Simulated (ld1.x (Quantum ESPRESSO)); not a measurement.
PBE PAW dataset for Pa, fully relativistic all-electron reference.

protactinium, PAW, made with ld1.x (Quantum ESPRESSO) 7.5 (PBE, fully relativistic). Core [Rn], reference 5f2 6d1 7s2 7p0. Waves: 7s (bound): rcut 2.45, rcutus 3.40 bohr; 7s channel at 3.6 Ry: rcut 2.45, rcutus 3.40 bohr; 7p (bound, empty): rcut 3.30, rcutus 4.40 bohr; 7p channel at 0.3 Ry: rcut 3.30, rcutus 4.40 bohr; 6d (bound): rcut 3.00, rcutus 4.10 bohr; 6d channel at 0.15 Ry: rcut 3.00, rcutus 4.10 bohr; 5f (bound): rcut 2.00, rcutus 2.10 bohr; 5f channel at 0.3 Ry: rcut 2.00, rcutus 2.10 bohr. Local part: all-electron potential smoothed inside 1.90 bohr (lloc = -1). Core correction: Bessel-smoothed model core inside 1.60 bohr. Augmentation charge: PSQ, inside the norm-conserving radii.

Open shells are filled in proportion to 2j + 1 (rel_dist='average').

All-electron outer shells of the reference configuration (PBE, scalar-relativistic, ld1.x):

| shell | level (eV) | outermost node (bohr) | outermost maximum (bohr) |
| --- | --- | --- | --- |
| 6s | -45.67 | 0.80 | 1.39 |
| 6p | -22.40 | 0.91 | 1.65 |
| 7s | -4.16 | 1.79 | 3.54 |
| 6d | -2.37 | 1.10 | 2.46 |
| 5f | -2.35 | 0.45 | 1.11 |
| 7p | -1.16 | 2.27 | 5.02 |

Does this generation succeed?

No. ld1.x (Quantum ESPRESSO) 7.5 stopped with "new_paw_hamiltonian: negative rho": the pseudo-density turned negative during the self-consistent test, most likely because a state had been found with a wrong node count and its wave set to zero before. Before that it printed "Warning: n=1, l=0 expected 0 nodes, found 1".

The run behind this lasted 1.1 s of wall time on one thread (processor not recorded).
